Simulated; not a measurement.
Mean radius of the outermost occupied orbital (bohr) across the periodic table, neutral atoms in their NIST ground configurations, period by period with the f blocks last; some elements are not shown. All-electron calculation, Dirac Kohn-Sham, PBEsol, spin-unpolarised, spherical densities, finite nucleus; open shells fill j = l - 1/2 first; Fermi nuclear charge, rms radius of each element as measured or else 0.836 A^(1/3) + 0.57 fm. Program: a radial shooting solver on a logarithmic mesh with Libxc functionals.

He 0.951(1s)
Li 3.95(2s)  Be 2.61(2s)  B 2.30(2p)  C 1.80(2p)  N 1.48(2p)  O 1.27(2p)  F 1.11(2p)  Ne 0.982(2p)
Mg 3.15(3s)  Al 3.43(3p)  Si 2.79(3p)  P 2.37(3p)  S 2.07(3p)  Cl 1.85(3p)  Ar 1.67(3p)
K 5.02(4s)  Ca 4.01(4s)  Sc 3.71(4s)  Ti 3.50(4s)  V 3.34(4s)  Cr 3.42(4s)  Mn 3.08(4s)  Fe 2.98(4s)  Co 2.88(4s)  Ni 2.80(4s)  Cu 2.92(4s)  Zn 2.64(4s)  Ga 3.35(4p)  Ge 2.85(4p)  As 2.57(4p)  Se 2.32(4p)  Br 2.12(4p)  Kr 1.96(4p)
Rb 5.25(5s)  Sr 4.32(5s)  Zr 3.71(5s)  Nb 3.71(5s)  Mo 3.57(5s)  Tc 3.29(5s)  Ru 3.36(5s)  Rh 3.28(5s)  Pd 1.60(4d)  Ag 3.13(5s)  Cd 2.88(5s)  In 3.59(5p)  Sn 3.15(5p)  Sb 2.97(5p)  Te 2.71(5p)  I 2.51(5p)  Xe 2.35(5p)
Cs 5.68(6s)  Ba 4.77(6s)  Lu 3.64(6s)  Hf 3.45(6s)  Ta 3.31(6s)  W 3.18(6s)  Re 3.07(6s)  Os 2.98(6s)  Ir 2.89(6s)  Pt 2.91(6s)  Au 2.85(6s)  Hg 2.68(6s)  Tl 3.43(6p)  Pb 3.07(6p)  Bi 3.24(6p)  Po 2.97(6p)  At 2.76(6p)  Rn 2.59(6p)
Fr 5.49(7s)  Ra 4.72(7s)  Lr 4.45(7p)  Rf 3.30(7s)  Db 3.16(7s)  Sg 3.03(7s)  Bh 2.91(7s)  Hs 2.80(7s)
La 4.40(6s)  Ce 4.33(6s)  Pr 4.48(6s)  Nd 4.42(6s)  Pm 4.36(6s)  Sm 4.31(6s)  Eu 4.25(6s)  Gd 3.98(6s)  Tb 4.15(6s)  Dy 4.10(6s)  Ho 4.05(6s)  Er 4.00(6s)  Tm 3.95(6s)  Yb 3.91(6s)
Ac 4.34(7s)  Th 4.07(7s)  Pa 4.14(7s)  U 4.07(7s)  Np 4.01(7s)  Pu 4.12(7s)  Am 4.07(7s)  Cm 3.84(7s)  Bk 3.97(7s)  Cf 3.92(7s)  Es 3.88(7s)  Fm 3.83(7s)  Md 3.79(7s)  No 3.75(7s)

Run times: 105 timed runs behind this needed 0.04 to 5.2 s of wall time each (median 0.19 s), on one thread (processor not recorded).
